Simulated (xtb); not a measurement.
xtb input (GFN2-xTB):

```bash
xtb mol.xyz --gfn 2 --sp --chrg 1 --uhf 1
```
mol.xyz:
```
2

Sn    -0.00000000    -0.00000000    -0.27417323
O      0.00000000     0.00000000     1.71358267
```

Output:

```
-----------------------------------------------------------
     |                   =====================                   |
     |                           x T B                           |
     |                   =====================                   |
     |                         S. Grimme                         |
     |          Mulliken Center for Theoretical Chemistry        |
     |                    University of Bonn                     |
      -----------------------------------------------------------

   xtb is free software: you can redistribute it and/or modify it under
   the terms of the GNU Lesser General Public License as published by
   the Free Software Foundation, either version 3 of the License, or
   (at your option) any later version.

   xtb is distributed in the hope that it will be useful,
   but WITHOUT ANY WARRANTY; without even the implied warranty of
   MERCHANTABILITY or FITNESS FOR A PARTICULAR PURPOSE.  See the
   GNU Lesser General Public License for more details.

   Cite this work as:
   * C. Bannwarth, E. Caldeweyher, S. Ehlert, A. Hansen, P. Pracht,
     J. Seibert, S. Spicher, S. Grimme, WIREs Comput. Mol. Sci., 2020, 11,
     e01493. DOI: 10.1002/wcms.1493

   for GFN2-xTB:
   * C. Bannwarth, S. Ehlert and S. Grimme., J. Chem. Theory Comput., 2019,
     15, 1652-1671. DOI: 10.1021/acs.jctc.8b01176
   for GFN1-xTB:
   * S. Grimme, C. Bannwarth, P. Shushkov, J. Chem. Theory Comput., 2017,
     13, 1989-2009. DOI: 10.1021/acs.jctc.7b00118
   for GFN0-xTB:
   * P. Pracht, E. Caldeweyher, S. Ehlert, S. Grimme, ChemRxiv, 2019, preprint.
     DOI: 10.26434/chemrxiv.8326202.v1
   for GFN-FF:
   * S. Spicher and S. Grimme, Angew. Chem. Int. Ed., 2020, 59, 15665-15673.
     DOI: 10.1002/anie.202004239

   for ALPB and GBSA implicit solvation:
   * S. Ehlert, M. Stahn, S. Spicher, S. Grimme, J. Chem. Theory Comput.,
     2021, 17, 4250-4261. DOI: 10.1021/acs.jctc.1c00471

   for ddCOSMO and CPCM-X implicit solvation:
   * M. Stahn, S. Ehlert, S. Grimme, J. Phys. Chem. A,
     2023, XX, XXXX-XXXX. DOI: 10.1021/acs.jpca.3c04382

   for DFT-D4:
   * E. Caldeweyher, C. Bannwarth and S. Grimme, J. Chem. Phys., 2017,
     147, 034112. DOI: 10.1063/1.4993215
   * E. Caldeweyher, S. Ehlert, A. Hansen, H. Neugebauer, S. Spicher,
     C. Bannwarth and S. Grimme, J. Chem. Phys., 2019, 150, 154122.
     DOI: 10.1063/1.5090222
   * E. Caldeweyher, J.-M. Mewes, S. Ehlert and S. Grimme, Phys. Chem. Chem. Phys.
     2020, 22, 8499-8512. DOI: 10.1039/D0CP00502A

   for sTDA-xTB:
   * S. Grimme and C. Bannwarth, J. Chem. Phys., 2016, 145, 054103.
     DOI: 10.1063/1.4959605

   in the mass-spec context:
   * V. Asgeirsson, C. Bauer and S. Grimme, Chem. Sci., 2017, 8, 4879.
     DOI: 10.1039/c7sc00601b
   * J. Koopman and S. Grimme, ACS Omega 2019, 4, 12, 15120-15133.
     DOI: 10.1021/acsomega.9b02011

   for metadynamics refer to:
   * S. Grimme, J. Chem. Theory Comput., 2019, 155, 2847-2862
     DOI: 10.1021/acs.jctc.9b00143

   for SPH calculations refer to:
   * S. Spicher and S. Grimme, J. Chem. Theory Comput., 2021, 17, 1701-1714
     DOI: 10.1021/acs.jctc.0c01306

   for ONIOM refer to:
   * C. Plett, A. Katbashev, S. Ehlert, S. Grimme, M. Bursch,
     Phys. Chem. Chem. Phys., 2023, 25, 17860-17868. DOI: 10.1039/D3CP02178E

   for DIPRO refer to:
   * J. Kohn, N. Gildemeister, S. Grimme, D. Fazzi, A. Hansen,
     J. Chem. Phys., 2023, just accepted.

   for PTB refer to:
   * S. Grimme, M. Mueller, A. Hansen, J. Chem. Phys., 2023, 158, 124111.
     DOI: 10.1063/5.0137838

   with help from (in alphabetical order)
   P. Atkinson, C. Bannwarth, F. Bohle, G. Brandenburg, E. Caldeweyher
   M. Checinski, S. Dohm, S. Ehlert, S. Ehrlich, I. Gerasimov, C. Hölzer
   A. Katbashev, J. Kohn, J. Koopman, C. Lavigne, S. Lehtola, F. März, M. Müller,
   F. Musil, H. Neugebauer, J. Pisarek, C. Plett, P. Pracht, F. Pultar,
   J. Seibert, P. Shushkov, S. Spicher, M. Stahn, M. Steiner, T. Strunk,
   J. Stückrath, T. Rose, and J. Unsleber

   ID    Z sym.   atoms
    1   50 Sn     1
    2    8 O      2

           -------------------------------------------------
          |                Calculation Setup                |
           -------------------------------------------------

           -------------------------------------------------
          |                 G F N 2 - x T B                 |
           -------------------------------------------------

        Reference                      10.1021/acs.jctc.8b01176
      * Hamiltonian:
        H0-scaling (s, p, d)           1.850000    2.230000    2.230000
        zeta-weighting                 0.500000
      * Dispersion:
        s8                             2.700000
        a1                             0.520000
        a2                             5.000000
        s9                             5.000000
      * Repulsion:
        kExp                           1.500000    1.000000
        rExp                           1.000000
      * Coulomb:
        alpha                          2.000000
        third order                    shell-resolved
        anisotropic                    true
        a3                             3.000000
        a5                             4.000000
        cn-shift                       1.200000
        cn-exp                         4.000000
        max-rad                        5.000000

          ...................................................
          :                      SETUP                      :
          :.................................................:
          :  # basis functions                  14          :
          :  # atomic orbitals                  13          :
          :  # shells                            5          :
          :  # electrons                         9          :
          :  max. iterations                   250          :
          :  Hamiltonian                  GFN2-xTB          :
          :  restarted?                      false          :
          :  GBSA solvation                  false          :
          :  PC potential                    false          :
          :  electronic temp.          300.0000000     K    :
          :  accuracy                    1.0000000          :
          :  -> integral cutoff          0.2500000E+02      :
          :  -> integral neglect         0.1000000E-07      :
          :  -> SCF convergence          0.1000000E-05 Eh   :
          :  -> wf. convergence          0.1000000E-03 e    :
          :  Broyden damping             0.4000000          :
          :  net charge                          1          :
          :  unpaired electrons                  1          :
          ...................................................

 iter      E             dE          RMSdq      gap      omega  full diag
   1      1.5613677  0.156137E+01  0.166E+02    0.01       0.0  T
   2     -3.0817598 -0.464313E+01  0.838E+01    9.76       1.0  T
   3     -4.9730143 -0.189125E+01  0.353E+01   11.96       1.0  T
   4     -5.5296176 -0.556603E+00  0.923E+00    7.10       1.0  T
   5     -5.5655914 -0.359738E-01  0.108E+01    6.49       1.0  T
   6     -5.5723426 -0.675126E-02  0.161E+01    4.47       1.0  T
   7     -5.5939280 -0.215854E-01  0.152E+01    5.88       1.0  T
   8     -5.6025116 -0.858357E-02  0.689E+00    5.54       1.0  T
   9     -5.6044431 -0.193146E-02  0.173E+00    5.15       1.0  T
  10     -5.6046719 -0.228834E-03  0.132E+00    5.18       1.0  T
  11     -5.6049453 -0.273337E-03  0.627E-01    5.31       1.0  T
  12     -5.6049690 -0.237582E-04  0.272E-01    5.29       1.0  T
  13     -5.6049762 -0.723049E-05  0.280E-02    5.28       2.5  T
  14     -5.6049762  0.137336E-07  0.717E-03    5.28       9.9  T
  15     -5.6049763 -0.481760E-07  0.340E-03    5.28      20.8  T
  16     -5.6049763 -0.813687E-10  0.108E-04    5.28     656.6  T
  17     -5.6049763  0.130731E-10  0.296E-04    5.28     239.0  T

   *** convergence criteria satisfied after 17 iterations ***

         #    Occupation            Energy/Eh            Energy/eV
      -------------------------------------------------------------
         1        2.0000           -1.2566242             -34.1945
         2        2.0000           -0.9252893             -25.1784
         3        2.0000           -0.7720305             -21.0080
         4        2.0000           -0.7720305             -21.0080
         5        1.0000           -0.7520044             -20.4631 (HOMO)
         6                         -0.5579585             -15.1828 (LUMO)
         7                         -0.5579585             -15.1828
         8                         -0.5496384             -14.9564
         9                         -0.5496384             -14.9564
        10                         -0.5218123             -14.1992
       ...                                ...                  ...
        13                         -0.2375756              -6.4648
      -------------------------------------------------------------
                  HL-Gap            0.1940459 Eh            5.2803 eV
             Fermi-level           -0.7083348 Eh          -19.2748 eV

 SCC (total)                   0 d,  0 h,  0 min,  0.004 sec
 SCC setup                      ...        0 min,  0.000 sec (  4.167%)
 Dispersion                     ...        0 min,  0.000 sec (  1.374%)
 classical contributions        ...        0 min,  0.000 sec (  1.194%)
 integral evaluation            ...        0 min,  0.000 sec ( 12.184%)
 iterations                     ...        0 min,  0.002 sec ( 65.929%)
 molecular gradient             ...        0 min,  0.000 sec ( 11.003%)
 printout                       ...        0 min,  0.000 sec (  3.575%)

         :::::::::::::::::::::::::::::::::::::::::::::::::::::
         ::                     SUMMARY                     ::
         :::::::::::::::::::::::::::::::::::::::::::::::::::::
         :: total energy              -5.603648923679 Eh    ::
         :: gradient norm              0.017537571807 Eh/a0 ::
         :: HOMO-LUMO gap              5.280258204639 eV    ::
         ::.................................................::
         :: SCC energy                -5.604976273508 Eh    ::
         :: -> isotropic ES            0.074063799241 Eh    ::
         :: -> anisotropic ES         -0.000266263991 Eh    ::
         :: -> anisotropic XC         -0.006146229021 Eh    ::
         :: -> dispersion             -0.000477369486 Eh    ::
         :: repulsion energy           0.001327349829 Eh    ::
         :: add. restraining           0.000000000000 Eh    ::
         :: total charge               1.000000000058 e     ::
         :::::::::::::::::::::::::::::::::::::::::::::::::::::

           -------------------------------------------------
          |                Property Printout                |
           -------------------------------------------------

    * Orbital Energies and Occupations

         #    Occupation            Energy/Eh            Energy/eV
      -------------------------------------------------------------
         1        2.0000           -1.2566242             -34.1945
         2        2.0000           -0.9252893             -25.1784
         3        2.0000           -0.7720305             -21.0080
         4        2.0000           -0.7720305             -21.0080
         5        1.0000           -0.7520044             -20.4631 (HOMO)
         6                         -0.5579585             -15.1828 (LUMO)
         7                         -0.5579585             -15.1828
         8                         -0.5496384             -14.9564
         9                         -0.5496384             -14.9564
        10                         -0.5218123             -14.1992
        11                         -0.4890107             -13.3067
Note: The following floating-point exceptions are signalling: IEEE_UNDERFLOW_FLAG IEEE_DENORMAL
normal termination of xtb
        12                         -0.4890107             -13.3067
        13                         -0.2375756              -6.4648
      -------------------------------------------------------------
                  HL-Gap            0.1940459 Eh            5.2803 eV
             Fermi-level           -0.7083348 Eh          -19.2748 eV

     #   Z          covCN         q      C6AA      α(0)
     1  50 Sn       0.769     0.948   451.409    46.687
     2   8 O        0.769     0.052    14.452     5.095

 Mol. C6AA /au·bohr⁶  :        613.063063
 Mol. C8AA /au·bohr⁸  :      64356.838643
 Mol. α(0) /au        :         51.782508

Wiberg/Mayer (AO) data.
largest (>0.10) Wiberg bond orders for each atom

 ---------------------------------------------------------------------------
     #   Z sym  total        # sym  WBO       # sym  WBO       # sym  WBO
 ---------------------------------------------------------------------------
     1  50 Sn   1.828 --     2 O    1.828
     2   8 O    1.828 --     1 Sn   1.828
 ---------------------------------------------------------------------------

Topologies differ in total number of bonds
Writing topology from bond orders to xtbtopo.mol

molecular dipole:
                 x           y           z       tot (Debye)
 q only:        0.000       0.000      -0.321
   full:        0.000       0.000      -1.968       5.001
molecular quadrupole (traceless):
                xx          xy          yy          xz          yz          zz
 q only:       -0.402       0.000      -0.402       0.000       0.000       0.804
  q+dip:       -1.339       0.000      -1.339      -0.000      -0.000       2.679
   full:        1.974       0.000       1.974       0.000       0.000      -3.948

           -------------------------------------------------
          | TOTAL ENERGY               -5.603648923679 Eh   |
          | GRADIENT NORM               0.017537571807 Eh/α |
          | HOMO-LUMO GAP               5.280258204639 eV   |
           -------------------------------------------------

------------------------------------------------------------------------
------------------------------------------------------------------------
 total:
 SCF:
```
